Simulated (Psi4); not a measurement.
The Psi4 input:
```
memory 2 GB

molecule mol {
0 1
F     0.061623    0.014588    1.787635
Si    0.006155    0.001457    0.178552
Cl    1.738664   -0.783907   -0.418474
Cl   -0.212677    1.904760   -0.373149
Cl   -1.563680   -1.129777   -0.301814
}

set {
  basis def2-svp
  reference rhf
  freeze_core true
}

energy('mp3')
print_variables()
```

Question: What is the computed number of basis functions (MP3/def2-SVP (Psi4 1.11))?

Answer: 86

Question: Predict the total energy from MP3/def2-SVP.

Answer: -1767.1818 Eh

Question: Give the MP2 correlation energy at the level MP3/def2-SVP.

Answer: -0.6689 Eh

Question: Predict the nuclear repulsion energy from MP3/def2-SVP.

Answer: 453.2378 Eh
